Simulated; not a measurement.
Species: Lr86+. Configuration: [Ne] 3s2 3p5.

Calculated with a radial shooting solver on a logarithmic mesh with Libxc functionals: Dirac Kohn-Sham, exchange-only PBE, spin-unpolarised, spherical densities, finite nucleus; open shells fill j = l - 1/2 first; Fermi nuclear charge, rms radius 5.95 fm (estimated from 0.836 A^(1/3) + 0.57 fm).

Energy parts (eV):
part                   energy
total              -751384.15
kinetic            1060556.73
electron-nucleus  -1864378.48
Hartree              60106.69
exchange             -7669.09

Orbitals (lengths in bohr, moments of r in powers of bohr):
| orbital | occ. | eigenvalue (eV) | <r^4> |
|---|---|---|---|
| 1s1/2 | 2 | -161678.9 | 1.046e-07 |
| 2s1/2 | 2 | -38105.09 | 0.00001281 |
| 2p1/2 | 2 | -37296.11 | 6.968e-06 |
| 2p3/2 | 4 | -30355.84 | 0.00001612 |
| 3s1/2 | 2 | -15016.48 | 0.0003737 |
| 3p1/2 | 2 | -14708.09 | 0.0002993 |
| 3p3/2 | 3 | -12828.62 | 0.0005190 |

The highest occupied level is 3p3/2 at -12828.6 eV. For comparison, the ionisation energy in NIST's Atomic Spectra Database is 12890 eV (theoretical). In exact Kohn-Sham theory the highest level is minus the ionisation energy, but local and semilocal functionals leave it too shallow, through self-interaction and a potential that decays too fast; potentials with the right tail come closer.

Beside tabulated values, note that spin-unpolarised runs miss the spin-polarisation part of the exchange energy of open shells.

Timing: the calculation behind this took 0.04 s of wall time on one thread (processor not recorded).
